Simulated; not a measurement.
The numbers below are computed, except where a source is named.
All-electron atom: Po55+ in [Ar] 3d10 4s1 (the NIST ground configuration). Level of theory: Dirac Kohn-Sham, PBE, spin-unpolarised, spherical densities, point nucleus (a radial shooting solver on a logarithmic mesh with Libxc functionals).

Unscreened Slater integrals over Kohn-Sham orbitals (cm^-1). Large and small components are both included. Empty in this configuration: 4p1/2.

| integral | value |
|---|---|
| F0(4s1/2,4s1/2) | 605710 |
| F0(4s1/2,3d5/2) | 755840 |
| G2(4s1/2,3d5/2) | 74016 |
| F0(4s1/2,3d3/2) | 760400 |
| G2(4s1/2,3d3/2) | 72877 |
| F0(4s1/2,3p3/2) | 740300 |
| G1(4s1/2,3p3/2) | 77823 |
| F0(4s1/2,4p1/2) | 610890 |
| G1(4s1/2,4p1/2) | 403070 |
| F0(3d5/2,3d5/2) | 1306900 |
| F2(3d5/2,3d5/2) | 672490 |
| F4(3d5/2,3d5/2) | 434250 |
| F0(3d5/2,3d3/2) | 1326700 |
| F2(3d5/2,3d3/2) | 678530 |
| G2(3d5/2,3d3/2) | 661910 |
| G4(3d5/2,3d3/2) | 427150 |
| F0(3d5/2,3p3/2) | 1212300 |
| F2(3d5/2,3p3/2) | 579200 |
| G1(3d5/2,3p3/2) | 611930 |
| G3(3d5/2,3p3/2) | 409910 |
| F0(3d5/2,4p1/2) | 770150 |
| G3(3d5/2,4p1/2) | 78024 |
| F0(3d3/2,3d3/2) | 1348000 |
| F2(3d3/2,3d3/2) | 686130 |
| F0(3d3/2,3p3/2) | 1227800 |
| F2(3d3/2,3p3/2) | 576720 |
| G1(3d3/2,3p3/2) | 596970 |
| G3(3d3/2,3p3/2) | 399760 |
| F0(3d3/2,4p1/2) | 775240 |
| G1(3d3/2,4p1/2) | 76647 |
| F0(3p3/2,3p3/2) | 1157600 |
| F2(3p3/2,3p3/2) | 575580 |
| F0(3p3/2,4p1/2) | 753800 |
| G2(3p3/2,4p1/2) | 81006 |
| F0(4p1/2,4p1/2) | 616860 |

Cost: the calculation behind this took 0.13 s (wall time) on one thread (processor not recorded).
